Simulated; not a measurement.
Results of a calculation; reference values are marked as such.
Ionisation ladder of berkelium, from Bk to Bk21+. Each ion is in the ground configuration listed by NIST, and IE = E(next ion) - E(this ion). Code: a radial shooting solver on a logarithmic mesh with Libxc functionals. Model: scalar-relativistic Kohn-Sham, exchange-only LDA, spin-polarised, spherical densities, point nucleus; open shells are filled with parallel spins first (spin-orbit coupling, left out, can overturn this in heavy ions).

species       configuration  IE, Delta-SCF (eV)  -e(HOMO) (eV)     HOMO  <r> HOMO (bohr)  IE, NIST (eV)       kind  error (eV)
Bk             [Rn] 5f9 7s2               5.336          0.772  5f down             1.32          6.198       exp.      -0.862
Bk+            [Rn] 5f9 7s1              12.019          7.037  5f down             1.27           11.9  semi-emp.      +0.119
Bk2+               [Rn] 5f9              21.232         14.573  5f down             1.26           21.6  semi-emp.      -0.368
Bk3+               [Rn] 5f8              35.574         28.101  5f down             1.18           36.0  semi-emp.      -0.426
Bk4+               [Rn] 5f7              56.305         47.916    5f up             1.11             56     theory      +0.305
Bk5+               [Rn] 5f6              73.715         64.784    5f up             1.07             70     theory      +3.615
Bk6+               [Rn] 5f5              92.133         82.718    5f up             1.04             90     theory      +2.133
Bk7+               [Rn] 5f4              122.83         101.61    5f up             1.01            114     theory        +8.8
Bk8+           [Hg] 5f6 6p3              131.39         113.31    5f up             1.03            130     theory        +1.4
Bk9+           [Hg] 5f6 6p2              140.30         130.10    5f up             1.01            147     theory        -6.7
Bk10+          [Hg] 5f5 6p2              161.21         150.61    5f up            0.988            171     theory        -9.8
Bk11+          [Hg] 5f4 6p2              182.88         171.91    5f up            0.965            195     theory       -12.1
Bk12+          [Hg] 5f3 6p2              205.26         192.54    6p up             1.34            218     theory       -12.7
Bk13+          [Hg] 5f2 6p2              219.57         211.39    6p up             1.32            240     theory       -20.4
Bk14+          [Hg] 5f2 6p1              236.24         228.08    6p up             1.30            259     theory       -22.8
Bk15+              [Hg] 5f2              267.53         255.46    5f up            0.903            279     theory       -11.5
Bk16+              [Hg] 5f1              292.10         279.74    5f up            0.886            303     theory       -10.9
Bk17+                  [Hg]              343.85         334.45       6s             1.11            339     theory        +4.9
Bk18+    [Xe] 4f14 5d10 6s1              365.44         355.91    6s up             1.10            361     theory        +4.4
Bk19+        [Xe] 4f14 5d10              501.70         487.24       5d            0.735            497     theory        +4.7
Bk20+         [Xe] 4f14 5d9              531.55         516.94  5d down            0.728            526     theory        +5.5
Bk21+         [Xe] 4f14 5d8              561.70         546.97  5d down            0.721            557     theory        +4.7

Reference values: NIST Atomic Spectra Database (exp. = measured, semi-emp. = semi-empirical, theory = theoretical value adopted there). Errors are taken from the NIST values before rounding. The ionisation energy per charge of the ion left behind rises most, in proportion, at Bk19+ ([Xe] 4f14 5d10), from 19.234 to 25.085 eV. Against the entries that are not theoretical the mean signed error is -3.9 % and the largest -13.9 %. Open shells are spherical and high-spin; term and fine-structure splittings are not resolved. Spin-orbit splitting is averaged out at the scalar-relativistic level.

Timing: 23 timed runs behind this took 0.28 to 3.1 s of wall time each (median 0.33 s), on one thread (processor not recorded).
